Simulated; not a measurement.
Q: Fr IV, configuration [Xe] 4f14 5d9 6s2 6p4 6d1 (not the ground configuration). Method: scalar-relativistic Kohn-Sham, r2SCAN, spin-unpolarised, spherical densities, finite nucleus; meta-GGA in the generalised Kohn-Sham scheme; Fermi nuclear charge, rms radius 5.6951 fm; computed with a radial shooting solver on a logarithmic mesh with Libxc functionals. Some entries of the table are withheld. Estimate them.

orbital  occ.  eigenvalue (eV)  <r> (bohr)  <r^2> (bohr^2)
1s          2        -101467.7     0.01480       0.0003057
2s          2              (1)     0.06221        0.004599
2p          6        -15756.41     0.05719        0.004006
3s          2        -4638.206      0.1603         0.02944
3p          6        -3825.422      0.1634         0.03100
3d         10        -3056.162      0.1484         0.02577
4s          2        -1159.562      0.3501          0.1382
4p          6              (2)      0.3746          0.1593
4d         10              (3)      0.3911          0.1761
4f         14        -285.4924      0.3969          0.1860
5s          2        -263.0556         (4)          0.6276
5p          6        -183.7173      0.8430          0.7975
5d          9         -94.6931       1.014           1.170
6s          2              (5)       1.676           3.132
6p          4         -40.6179       2.005           4.487
6d          1         -20.6798       2.795           8.810
5f          0         -19.8516       1.845           4.126
7s          0         -19.5340       3.614           14.50

A: 
(1) 2s eigenvalue (eV): -18628.89
(2) 4p eigenvalue (eV): -892.4434
(3) 4d eigenvalue (eV): -601.1441
(4) 5s <r> (bohr): 0.7495
(5) 6s eigenvalue (eV): -59.8785

Run time: the run behind this took 0.21 s of wall time on one thread (processor not recorded).
